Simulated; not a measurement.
Values are calculated unless marked as measured or tabulated.
All-electron atom: Rf4+ in [Rn] 5f13 7p1 (not the ground configuration).

Code: a radial shooting solver on a logarithmic mesh with Libxc functionals. Model: scalar-relativistic Kohn-Sham, LDA (Slater exchange, Perdew-Wang correlation), spin-polarised, spherical densities, point nucleus; open shells are filled with parallel spins first (spin-orbit coupling, left out, can overturn this in heavy ions).

Energy parts (eV):
| part | energy |
|---|---|
| total | -1047699.13 |
| kinetic | 1321448.02 |
| electron-nucleus | -2730384.94 |
| Hartree | 376841.22 |
| exchange-correlation | -15603.44 |

Orbitals (lengths in bohr, moments of r in powers of bohr; <r^-3> diverges for s and p1/2):
orbital  occ.  eigenvalue (eV)      <r^2>  <r^-3>
1s up       1        -158251.6  0.0001799       -
1s down     1        -158251.5  0.0001799       -
2s up       1        -31138.97   0.002646       -
2s down     1        -31138.95   0.002646       -
2p up       3        -24454.23   0.002578   81760
2p down     3        -24454.20   0.002578   81760
3s up       1        -8194.874    0.01707       -
3s down     1        -8194.686    0.01707       -
3p up       3        -6391.936    0.01951   20840
3p down     3        -6391.736    0.01951   20840
3d up       5        -5139.595    0.01646    2027
3d down     5        -5139.428    0.01646    2027
4s up       1        -2269.502    0.07693       -
4s down     1        -2269.357    0.07693       -
4p up       3        -1685.042    0.09400    5840
4p down     3        -1684.906    0.09399    5840
4d up       5        -1208.077     0.1014   529.5
4d down     5        -1207.928     0.1014   529.5
4f up       7        -738.0614    0.09411   123.3
4f down     7        -737.8616    0.09409   123.3
5s up       1        -577.1218     0.3066       -
5s down     1        -576.5852     0.3064       -
5p up       3        -386.8120     0.4029    1573
5p down     3        -386.1683     0.4027    1574
5d up       5        -219.6326     0.5343   121.6
5d down     5        -218.9308     0.5342   121.7
5f up       7         -66.5855     0.9757   17.23
5f down     6         -65.9011     0.9778   17.21
6s up       1        -125.8234      1.397       -
6s down     1        -125.2356      1.400       -
6p up       3         -79.1892      2.167   270.7
6p down     3         -78.7122      2.165   270.0
7p up       1         -29.6002      10.62   54.47
7p down     0         -28.4324      10.73   54.59

The highest occupied level is 7p up at -29.600 eV. The density falls to 0.001 e/bohr^3 at r = 4.10 bohr. Spin moment in Bohr magnetons: 2.

Run time: the run behind this needed 0.4 s (wall time) on one thread (processor not recorded).
